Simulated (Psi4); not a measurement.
Here is a job for Psi4.
```
memory 2 GB

molecule {
-1 2
C    -0.04995486   -1.07906447    0.56123814
C    -1.15502101   -0.30673478    0.23174145
C    -0.71018762    0.82084237   -0.47439752
N     0.73369944    0.83310904   -0.50790060
C     1.09703458   -0.44222352    0.06446047
H    -0.06038837   -2.05008844    1.04625134
H    -2.19607247   -0.55746084    0.40945613
H    -1.23666393    1.76188197   -0.60695401
H     1.14387859    1.64255790    0.01376257
H     2.12212363   -0.58557148    0.39453298
}

set {
  basis pcseg-1
  reference uks
}

energy('pbe0')
print_variables()
```

Problem. What does this run give for the number of basis functions, nuclear repulsion energy, <S^2>, total energy?

Solution. 
```json
{
 "number_of_basis_functions": "95",
 "nuclear_repulsion_energy": "157.9932 Eh",
 "<S^2>": "0.766",
 "total_energy": "-209.789847 Ha"
}
```

A gas-phase anion may not be bound at this level; its values then depend on the basis.

These values belong to the state on which the SCF converged, which isn't shown to be the lowest.
